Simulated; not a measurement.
Species: CH₅OSi, charge 0, doublet. CH5OSi (SMILES [SiH3]C[O], doublet).
B3LYP-D3(BJ)/def2-TZVP minimum from the program:
```
Si
H 1 1.4750
H 1 1.4750 2 111.32
H 1 1.4818 2 110.76 3 123.70
C 1 1.9528 2 108.94 4 116.14
O 5 1.3234 1 103.41 2 60.81
H 5 1.1048 6 115.98 1 -113.21
H 5 1.1048 7 111.41 6 135.62
```
Charge 0, spin multiplicity 2.

Total energies in hartree. Open shells are spin-unrestricted; no spin-orbit coupling. Correlated methods leave the cores frozen. No relativity. For partners of very few electrons the exact lower level stands in for a higher one.

| species | HF/cc-pV(T+d)Z | CCSD(T)/cc-pV(T+d)Z | HF/cc-pV(Q+d)Z | CCSD(T)/cc-pV(Q+d)Z | CCSD(T)/cc-pV(D+d)Z | CCSDT(Q)/cc-pV(D+d)Z |
|---|---|---|---|---|---|---|
| 1: CH5OSi (SMILES [O]C[SiH3], doublet) | -404.57598 | -405.13924 | -404.58836 | -405.18664 | -404.98202 | -404.98406 |
| 2: O (triplet) | -74.81176 | -74.97396 | -74.81729 | -74.99357 | -74.90995 | -74.91013 |
| 3: C (triplet) | -37.69157 | -37.78076 | -37.69331 | -37.78654 | -37.76038 | -37.76071 |
| 4: Si (triplet) | -288.85649 | -288.93344 | -288.85845 | -288.93781 | -288.91643 | -288.91690 |
| 5: H (doublet) | -0.49981 | -0.49981 | -0.49995 | -0.49995 | -0.49928 | -0.49928 |

Problem. Work out the atomisation energy (electronic, to ground-state atoms) in kcal/mol: take Hartree-Fock from cc-pV(Q+d)Z, extrapolate the CCSD(T) correlation energy as X^-3 (X = 3, 4), and add CCSDT(Q) - CCSD(T) in cc-pV(D+d)Z. 1 hartree = 627.51 kcal/mol.

Solution. 
Species 1: correlation (64·(-0.59828) - 27·(-0.56326))/37 = -0.62384; step -0.00204; E1 = -404.58836 + (-0.62384) + (-0.00204) = -405.21424
Species 2: correlation (64·(-0.17628) - 27·(-0.16220))/37 = -0.18655; step -0.00018; E2 = -74.81729 + (-0.18655) + (-0.00018) = -75.00402
Species 3: correlation (64·(-0.09323) - 27·(-0.08919))/37 = -0.09618; step -0.00033; E3 = -37.69331 + (-0.09618) + (-0.00033) = -37.78982
Species 4: correlation (64·(-0.07936) - 27·(-0.07695))/37 = -0.08112; step -0.00047; E4 = -288.85845 + (-0.08112) + (-0.00047) = -288.94004
Species 5: correlation (64·(0.00000) - 27·(0.00000))/37 = 0.00000; step +0.00000; E5 = -0.49995 + (0.00000) + (+0.00000) = -0.49995
-1·E1 +1·E2 +1·E3 +1·E4 +5·E5 = 0.98061 hartree = 615.3 kcal/mol.
